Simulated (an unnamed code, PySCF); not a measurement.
Species: AlH, net charge 0, triplet state. 
Geometry from a B3LYP-D3(BJ)/def2-TZVP (unnamed code) optimisation:
SMILES: [AlH]
```xyz
2

Al     0.0000     0.0000    -0.1147
H      0.0000     0.0000     1.4914
```
Charge 0, spin multiplicity 3.

Total electronic energies in hartree. Cores are frozen in MP2, double hybrids, RPA and coupled cluster. Open shells: UHF or UKS. Spin-orbit coupling is left out. No relativistic terms. CBS(X,Y): correlation extrapolated as X^-3; Hartree-Fock from the larger set (for Q and 5 zeta extrapolated as (X+1)exp(-9√X)). The bracket is a focal-point correction in the basis named.

| level | program | energy (Eh) |
|---|---|---|
| HF/STO-3G | unnamed code | -239.39297 |
| HF/def2-TZVPPD | unnamed code | -242.41513 |
| RI-HF/def2-TZVPP | unnamed code | -242.41493 |
| RI-HF/def2-TZVPPD | unnamed code | -242.41513 |
| SVWN5/def2-TZVPD | unnamed code | -241.84701 |
| PBE-D3(BJ)/def2-TZVPD | unnamed code + dftd3 | -242.77584 |
| BP86-D4/def2-TZVPD | PySCF + dftd4 | -242.93637 |
| r2SCAN-D4/def2-TZVPD | unnamed code + dftd4 | -242.88695 |
| HSE06-D4/def2-TZVPD | unnamed code + dftd4 | -242.79285 |
| wB97M-V/def2-TZVPD | unnamed code | -242.88371 |
| MP2/cc-pVTZ | unnamed code | -242.46086 |
| MP2/cc-pV(Q+d)Z | unnamed code | -242.46628 |
| MP2/CBS(aug-cc-pV(T+d)Z,aug-cc-pV(Q+d)Z) | unnamed code | -242.4684 |
| RI-MP2/cc-pV(T+d)Z | unnamed code | -242.46136 |
| SCS-MP2/cc-pV(5+d)Z | unnamed code | -242.47135 |
| CCSD/6-31G | unnamed code | -242.41291 |
| CCSD/cc-pwCVTZ | unnamed code | -242.47615 |
| CCSD/def2-QZVPPD | unnamed code | -242.48033 |
| CCSD/CBS(aug-cc-pV(T+d)Z,aug-cc-pV(Q+d)Z) | unnamed code | -242.4812 |
| CCSD(T)/6-31G | unnamed code | -242.41321 |
| CCSDT/cc-pV(D+d)Z | unnamed code | -242.46300 |
| RI-MP2/CBS(def2-TZVPP,def2-QZVPP)+[CCSD(T)-MP2]/def2-TZVPP | unnamed code | -242.4847 |
| CCSD(T)/CBS(cc-pV(Q+d)Z,cc-pV(5+d)Z) | unnamed code | -242.4833 |

Totals of different functionals don't rank their quality; only differences between species are comparable.
